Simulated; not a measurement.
Consider the formal exchange of groups at the Si–N bond: `C[SiH2][NH][ZnH]` + `COC(C)=O` → `C[SiH2]OC(C)=O` + `C[NH][ZnH]`.

Gas-phase electronic energies from the program, PBE0-D4/def2-TZVP geometries. CCSD(T)/CBS is the MP2 limit (def2-TZVPP, def2-QZVPP) plus CCSD(T) − MP2 in def2-TZVPP, frozen cores. DFT in def2-TZVPP. Scalar relativity is left out up to krypton. One conformer a species, not always the lowest.

```tsv
level	ΔE (kJ/mol)	difference from CCSD(T)/CBS
r2SCAN-D4	-12.5	0.9
PBE0-D4	-13.1	0.3
PBE	-15.3	-1.9
HF/def2-TZVPP	-14.9	-1.5
MP2/def2-TZVPP	-13.7	-0.3
SCS-MP2/def2-TZVPP	-14.0	-0.6
CCSD/def2-TZVPP	-13.6	-0.2
CCSD(T)/def2-TZVPP	-12.5	0.9
HF/def2-QZVPP	-15.3	-1.9
MP2/def2-QZVPP	-14.4	-1.0
CCSD(T)/CBS	-13.4	0
```

Largest T1 diagnostic among the species: 0.015.

Wall-clock times of runs on species here: PBE0-D4/def2-TZVP vibrational analysis (3 runs), 59 s to 2.6 min each. They ran on 2 to 4 threads of various Arm Neoverse and Intel Xeon processors. Shared hosts; development build.
